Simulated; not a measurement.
The numbers below are computed, except where a source is named.
Species: the berkelium anion Bk-. Configuration: [Rn] 5f10 7s2. Code: a radial shooting solver on a logarithmic mesh with Libxc functionals. Model: scalar-relativistic Kohn-Sham, PBEsol, spin-polarised, spherical densities, finite nucleus; open shells are filled with parallel spins first (spin-orbit coupling, left out, can overturn this in heavy ions); Fermi nuclear charge, rms radius 5.82 fm (estimated from 0.836 A^(1/3) + 0.57 fm); hard spherical wall at 1.5 bohr.

Normalised radial functions P(r) = r R(r), r in bohr:

r	6s down	6d down
0.001111	0.1335	0.0001
0.001424	0.1530	0.0001
0.001839	0.1736	0.0002
0.002376	0.1936	0.0004
0.003044	0.2100	0.0007
0.003932	0.2208	0.0014
0.00508	0.2206	0.0027
0.006509	0.2045	0.0052
0.008408	0.1649	0.0100
0.01077	0.0989	0.0186
0.01392	0.0009	0.0346
0.01798	-0.1202	0.0628
0.02304	-0.2380	0.1083
0.02976	-0.3198	0.1817
0.03844	-0.3070	0.2863
0.04927	-0.1638	0.4104
0.06364	0.1044	0.5294
0.08155	0.3708	0.5710
0.1053	0.4520	0.4467
0.1361	0.1812	0.0957
0.1744	-0.3140	-0.3850
0.2253	-0.6369	-0.7554
0.2887	-0.3635	-0.6607
0.3729	0.4050	0.0109
0.4817	0.9160	0.8573
0.6172	0.5255	1.1004
0.7973	-0.5807	0.2666
1.03	-1.3814	-1.0810
1.32	-0.8523	-1.0171

6s down: eigenvalue 167.87 eV, 5 radial nodes at r = 0.0139, 0.0581, 0.150, 0.329, 0.703 bohr, <r> = 0.950 bohr, 90 % of the charge inside 1.26 bohr. 6d down (empty): eigenvalue 343.24 eV, 3 radial nodes at r = 0.143, 0.372, 0.838 bohr, <r> = 0.909 bohr, 90 % of the charge inside 1.29 bohr.

Run time: the calculation behind this took 0.38 s (wall time) on one thread (processor not recorded).
